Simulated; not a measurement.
Task: These are the eigenvalues of the occupied orbitals of an atom or ion with whole-number occupations (hartree). Calculated with a radial shooting solver on a logarithmic mesh with Libxc functionals: Dirac Kohn-Sham, PBE, spin-unpolarised, spherical densities, finite nucleus; Fermi nuclear charge, rms radius of each element as measured or else 0.836 A^(1/3) + 0.57 fm.

1s1/2: -3522.701
2s1/2: -643.6610
2p1/2: -619.5851
2p3/2: -524.0427
3s1/2: -162.1131
3p1/2: -151.1336
3p3/2: -129.5889
3d3/2: -111.5993
3d5/2: -107.0669
4s1/2: -43.26841
4p1/2: -38.43390
4p3/2: -33.04344
4d3/2: -25.17688
4d5/2: -24.16956
4f5/2: -13.91343
4f7/2: -13.67227
5s1/2: -13.25533
5p1/2: -11.48193
5p3/2: -10.29823
5d3/2: -7.64876
5d5/2: -7.46573

Which element is it, and in what charge state? The configuration may be excited. Open shells, if any, fill j = l - 1/2 first.

Result: Z = 85, astatine, charge +11: At11+ in [Xe] 4f14 5d6. The list shows which subshells hold electrons but not how many an open one holds; the 1s level, -3522.7 hartree, gives Z - s = 83.9 by -(Z - s)^2/2, which with screening and relativity narrows Z to a few neighbours, and the depths of the outer levels then fix element, charge and occupations together.

Cost: the run behind this needed 0.15 s on one thread (processor not recorded).
